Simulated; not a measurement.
Two isomers of C4H6Si: A = `C=C1[SiH2]C1=C`, B = `C=CC1=C[SiH2]1`.

Computed with an electronic-structure code on PBE0-D4/def2-TZVP structures; ΔE is electronic, products minus reactants. CBS: MP2 limit from def2 TZ/QZ plus the TZ coupled-cluster correction, frozen cores. Functionals use def2-TZVPP. B3LYP here is the variant with VWN-RPA as its local correlation; programs differ in this. Each species was taken in one conformer, which may not be the lowest.

**Question.** Which is lower in electronic energy at CCSD(T)/CBS, and by how much? (An estimate is asked.)

**Answer.** Computed: B, by 50.2 kJ/mol.

**Question.** Give E(B) − E(A) in kJ/mol with CCSD(T)/def2-TZVPP, PBE-D4, ωB97M-V, PBE0-D4, CCSD/def2-TZVPP, r2SCAN-D4, B3LYP-D4. (Best estimate.)

**Answer.** Computed: CCSD(T)/def2-TZVPP -49.5, PBE-D4 -36.7, ωB97M-V -52.2, PBE0-D4 -45.6, CCSD/def2-TZVPP -52.9, r2SCAN-D4 -42.8, B3LYP-D4 -41.6. None reverses the order clearly.

Largest T1 diagnostic: 0.013.

From PBE to PBE0 (25 % exact exchange), in def2-TZVPP and without D4, E(B) − E(A) moves by −8.9 kJ/mol. In def2-TZVPP, CCSD(T) changes the Hartree–Fock value by +14.5 kJ/mol (the triples alone add +3.5 kJ/mol) and MP2 changes it by +10.3 kJ/mol.

Wall times of runs on species here (11 atoms): PBE-D4/def2-TZVPP single point (2 runs), 2.9 to 3.1 s each; PBE0-D4/def2-TZVP vibrational analysis, 2.6 min. They ran on 4 threads of AMD EPYC 7R43 or Arm Neoverse V1. The hosts were shared, so the times are rough. The program was a development build.
